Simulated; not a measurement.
System: C₂H₄F₂O, charge 0, singlet. C2H4F2O (SMILES OCC(F)F).
B3LYP-D3(BJ)/def2-TZVP minimum from the program:
```xyz
9

O     -1.4549     0.7351     0.9606
C     -0.9006    -0.3610     0.2571
C      0.5690    -0.0695     0.0593
F      1.1795    -1.1908    -0.4353
F      0.7435     0.9259    -0.8560
H     -2.4132     0.6549     0.9665
H     -1.3544    -0.4993    -0.7301
H     -0.9853    -1.2960     0.8223
H      1.0746     0.2265     0.9807
```

Quantity: atomisation energy (electronic, to ground-state atoms), in kJ/mol. Open shells are spin-unrestricted; no spin-orbit coupling. CBS(X,Y): correlation extrapolated as X^-3, Hartree-Fock from the larger set. A bracket is a step between two methods taken in the basis named. The functionals are non-relativistic, so their misses hold any scalar relativity. '+ core + X2C': CCSD(T) terms for core correlation (cc-pwCVTZ) and scalar relativity (cc-pVTZ-DK). Where a partner has so few electrons that a lower coupled-cluster level is exact, that level stands in.

CCSD(T)/CBS(cc-pVTZ,cc-pVQZ) + [CCSDT(Q) - CCSD(T)]/cc-pVDZ + core + X2C gives 3493.3 kJ/mol.

Problem. What does PBE/def2-TZVPD give here, and how do the other levels compare?

Solution. PBE gives 3580.6 kJ/mol, 87.3 kJ/mol above it. Differences of the others: B3LYP/def2-TZVPD -47.3; wB97M-V/def2-TZVPD -6.2; CCSD(T)/CBS(cc-pVTZ,cc-pVQZ) + core + X2C -3.7 kJ/mol. Nearer than PBE: B3LYP/def2-TZVPD, wB97M-V/def2-TZVPD, CCSD(T)/CBS(cc-pVTZ,cc-pVQZ) + core + X2C.
